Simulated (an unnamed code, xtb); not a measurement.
## C4H6ClFO: which of two isomers lies lower

Structure X: `C[C@H](CF)C(=O)Cl`, a singlet. Structure Y: `CC[C@H](F)C(=O)Cl`, a singlet. Both are isolated molecules in the gas phase, relaxed with B3LYP-D3(BJ)/def2-SVP, each in the lowest conformer that the search found.

X (Å):

```xyz
13

C    -0.8282    0.4062    0.9534
C    -0.1536   -0.1141   -0.3258
C    -1.1642   -0.3858   -1.4302
C     0.6283   -1.3780   -0.0093
Cl    2.2110   -1.0112    0.7984
F    -0.5085   -0.7066   -2.5989
O     0.2849   -2.4960   -0.1918
H    -1.3528    1.3513    0.7482
H    -1.5600   -0.3222    1.3363
H    -0.0807    0.5893    1.7373
H     0.5670    0.6367   -0.6853
H    -1.8253   -1.2237   -1.1532
H    -1.7759    0.5163   -1.6027
```

Y (Å):

```xyz
13

C    -1.7992   -2.9638   -1.3661
C    -0.4027   -2.6014   -0.8671
C     0.5117   -2.0041   -1.9377
C    -0.0297   -0.6604   -2.4176
Cl    0.5436    0.7204   -1.4286
F     1.7813   -1.8698   -1.4341
O    -0.8081   -0.5234   -3.3022
H    -2.3882   -3.4168   -0.5550
H    -1.7540   -3.6895   -2.1940
H    -2.3495   -2.0825   -1.7286
H     0.1213   -3.4950   -0.4907
H    -0.4514   -1.8857   -0.0299
H     0.5494   -2.6545   -2.8287
```

Runs give these differences E(Y) − E(X): GFN2-xTB +3.4 kcal/mol; HF/STO-3G +0.4 kcal/mol (at GFN2-xTB geometries); r2SCAN-D4/def2-SVP +0.4 kcal/mol (at GFN2-xTB geometries).

Q: Estimate E(Y) − E(X) at the level CCSD(T)/def2-SVP + ΔMP2/def2-TZVPP.

A: Calculated at CCSD(T)/def2-SVP + ΔMP2/def2-TZVPP: E(Y) − E(X) = +2.2 kcal/mol, so structure X lies lower.

The same difference at several levels:

```tsv
level	geometry	E(Y) − E(X) (kcal/mol)	departure from the last row (kcal/mol)	job, with rough time for the two
GFN2-xTB	GFN2-xTB	+3.4	+1.2	optimisation
HF/STO-3G	GFN2-xTB	+0.4	−1.7	single point, 0.36 s
r2SCAN-D4/def2-SVP	GFN2-xTB	+0.4	−1.8	single point, 3.5 s
B3LYP-D3(BJ)/def2-SVP	B3LYP-D3(BJ)/def2-SVP	+1.1	−1.1	optimisation, 46 s
HF/def2-SVP	B3LYP-D3(BJ)/def2-SVP	+2.2	0.0	part of the CCSD(T) run
MP2/def2-SVP	B3LYP-D3(BJ)/def2-SVP	+2.1	−0.1	part of the CCSD(T) run
CCSD(T)/def2-SVP	B3LYP-D3(BJ)/def2-SVP	+1.8	−0.4	single point
CCSD(T)/def2-SVP + ΔMP2/def2-TZVPP	B3LYP-D3(BJ)/def2-SVP	+2.2		single point, 61 s
```

As drawn, both hold the same kinds of bond in the same numbers.

HF/STO-3G, r2SCAN-D4/def2-SVP find them nearly level. The largest departure from CCSD(T)/def2-SVP + ΔMP2/def2-TZVPP is that of r2SCAN-D4/def2-SVP, 1.8 kcal/mol. The last row adds to CCSD(T) the change of the MP2 difference between the two basis sets, here +0.4 kcal/mol.

With thermal terms from frequencies at re-optimised GFN2-xTB minima (ideal gas, soft modes damped towards free rotors, one conformer each, 298.15 K, 1 atm): on the last row, ΔE + ΔZPE = +2.2, ΔH = +2.2, ΔG = +2.3 kcal/mol.

The correlated steps freeze 11 core orbitals. Programs: unnamed code, xtb 6.7.1; the last row on 4 threads of Arm Neoverse V1 on a shared host.
